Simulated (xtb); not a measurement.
C2H5O (SMILES C1C[OH+]1), charge +1, singlet, geometry from GFN2-xTB, atoms displaced at random by about 0.06 Å a coordinate; xtb 6.7.1 with GFN2-xTB.

A correct input:

Input for xtb:
```
$ xtb mol.xyz --gfn 2 --chrg 1 --uhf 0 --ohess --json

# file mol.xyz
8

C     -0.14843948     0.73014379    -0.55991250
O      0.17341612     0.02462265     0.74525328
C      0.02494918    -0.73896700    -0.45054667
H      0.78446312     1.24364915    -0.64087988
H     -0.94354229     1.31300463    -0.57183045
H     -0.99385633    -1.43666943    -0.44881793
H      0.87467515    -1.20656183    -0.72907621
H     -0.69167004    -0.03654759     1.43038038
```

It converges to -10.37596 Eh.

Edit:
```diff
-$ xtb mol.xyz --gfn 2 --chrg 1 --uhf 0 --ohess --json
+$ xtb mol.xyz --gfn 2 --chrg 1 --uhf 0 --ohess --gnf2 --json
```

Task: What happens when this is run?

Result: An option is misspelt. The program ignores the option; the run is otherwise unchanged.

Edit:
```diff
-$ xtb mol.xyz --gfn 2 --chrg 1 --uhf 0 --ohess --json
+$ xtb mol.xyz --gfn 3 --chrg 1 --uhf 0 --ohess --json
```

Task: What does the program do after this edit?

Result: --gfn 3 names no method. The program accepts it and gives the same energy as the correct input, -10.37596 Eh, so here the slip does no harm.

Edit:
```diff
-$ xtb mol.xyz --gfn 2 --chrg 1 --uhf 0 --ohess --json
+$ xtb mol.xyz --gfn 2 --chrg 1 --uhf 0 --hess --json
```

Task: Predict the outcome of the edited job.

Result: --hess was run on a geometry that wasn't optimised. The run ends without an error, but with the wrong result: -10.33666 Eh against -10.37596 Eh for the correct input (24.66 kcal/mol). Signs: gap 7.80 eV in place of 8.92 eV; gradient norm 0.218 Eh/bohr in place of 0.000 Eh/bohr.
